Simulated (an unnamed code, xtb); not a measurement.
## Isomers of C3H5BN2 in order of energy

4 gas-phase structures of C3H5BN2, from a drawn sample of its isomers (lower ones may exist). Each was relaxed with GFN2-xTB:

A. `Bc1cc[nH]n1`, a singlet
B. `Bc1ccn[nH]1`, a singlet
C. `Bc1cn[nH]c1`, a singlet
D. `Bn1cccn1`, a singlet

Task: Make a reasoned guess at their ranking by r2SCAN-D4/def2-SVP single-point energy.

Result: Calculated order at r2SCAN-D4/def2-SVP: D (0.0), B (51.3), C (57.2), A (71.6) kJ/mol.

Energies above the lowest of each column, in kJ/mol; the last columns are at B3LYP-D3(BJ)/def2-SVP geometries:

```json
{"structure": "D", "GFN2-xTB": "0.0", "HF/STO-3G": "0.0", "r2SCAN-D4/def2-SVP": "0.0", "B3LYP-D3(BJ)/def2-SVP": "0.0", "CCSD(T)/def2-SVP + ΔMP2/def2-TZVPP": "0.0"}
{"structure": "B", "GFN2-xTB": "80.8", "HF/STO-3G": "99.9", "r2SCAN-D4/def2-SVP": "51.3", "B3LYP-D3(BJ)/def2-SVP": "58.5", "CCSD(T)/def2-SVP + ΔMP2/def2-TZVPP": "65.4"}
{"structure": "C", "GFN2-xTB": "89.5", "HF/STO-3G": "100.6", "r2SCAN-D4/def2-SVP": "57.2", "B3LYP-D3(BJ)/def2-SVP": "62.7", "CCSD(T)/def2-SVP + ΔMP2/def2-TZVPP": "66.2"}
{"structure": "A", "GFN2-xTB": "99.6", "HF/STO-3G": "113.2", "r2SCAN-D4/def2-SVP": "71.6", "B3LYP-D3(BJ)/def2-SVP": "77.4", "CCSD(T)/def2-SVP + ΔMP2/def2-TZVPP": "81.5"}
```

Every level run on D puts it lowest or level with the lowest. Flexible structures stand in one conformer each, not always the lowest. ΔMP2 is the change of the MP2 energy from the smaller to the larger basis.

Over these structures GFN2-xTB departs from r2SCAN-D4/def2-SVP by 11.2 kJ/mol on average once a common shift is removed. The r2SCAN-D4/def2-SVP energy: about 3.6 s on a shared host (unnamed code).

Hardware used for the timed runs behind this: 2 threads of Intel Xeon at 2.5 GHz (Skylake/Cascade Lake). The machines were shared with other jobs. The unnamed code was a development build.
